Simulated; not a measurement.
The numbers below are computed, except where a source is named.
Spin polarisation of the 5f2 shell in neutral protactinium. Start: [Rn] 5f(up 1, down 1) 6d(up 0.5, down 0.5) 7s2; electrons of 5f are moved from spin down to spin up, other shells keep equal spins. Code: a radial shooting solver on a logarithmic mesh with Libxc functionals. Model: non-relativistic Kohn-Sham, LDA (Slater exchange, Perdew-Wang correlation), spin-polarised, spherical densities, point nucleus.

| moment (Bohr magnetons) | E - E(0) (eV) | e(5f up) (eV) | e(5f down) (eV) | 7s down minus up (eV) | 6d down minus up (eV) |
|---|---|---|---|---|---|
| 0 | 0.000 | -8.616 | -8.616 | 0.000 | 0.000 |
| 0.5 | -0.033 | -8.746 | -8.480 | 0.019 | 0.073 |
| 1 | -0.133 | -8.871 | -8.338 | 0.038 | 0.146 |
| 1.5 | -0.300 | -8.990 | -8.190 | 0.057 | 0.219 |
| 2 | -0.533 | -9.103 | -8.036 | 0.076 | 0.293 |

At moment 2 the spin-polarisation energy is -0.533 eV and the 5f exchange splitting 1.067 eV, that is 0.533 eV per Bohr magneton; E = -I m^2/4 would give I = 0.533 eV.

Run times: 5 timed runs behind this took 0.36 to 0.37 s of wall time each (median 0.37 s), on one thread (processor not recorded).
